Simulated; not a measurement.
Species: Pa45+. Configuration: [Kr] 4d10. Calculated with a radial shooting solver on a logarithmic mesh with Libxc functionals: scalar-relativistic Kohn-Sham, PBE, spin-polarised, spherical densities, finite nucleus; Fermi nuclear charge, rms radius 5.6995 fm. Some entries of the table are withheld. Estimate them.

| orbital | occ. | eigenvalue (hartree) | <r> (bohr) |
|---|---|---|---|
| 1s | 2 | -4223.396 | (1) |
| 2s | 2 | -847.4686 | 0.05828 |
| 2p | 6 | -719.5570 | 0.05413 |
| 3s | 2 | -268.4274 | 0.1494 |
| 3p | 6 | -232.6412 | 0.1530 |
| 3d | 10 | -201.4175 | 0.1389 |
| 4s | 2 | -115.9125 | 0.3069 |
| 4p | 6 | -103.1782 | 0.3231 |
| 4d | 10 | -90.90594 | (2) |

Answer. 
(1) 1s <r> (bohr): 0.01388
(2) 4d <r> (bohr): 0.3237

Time and hardware: the calculation behind this took 0.2 s of wall time on one thread (processor not recorded).
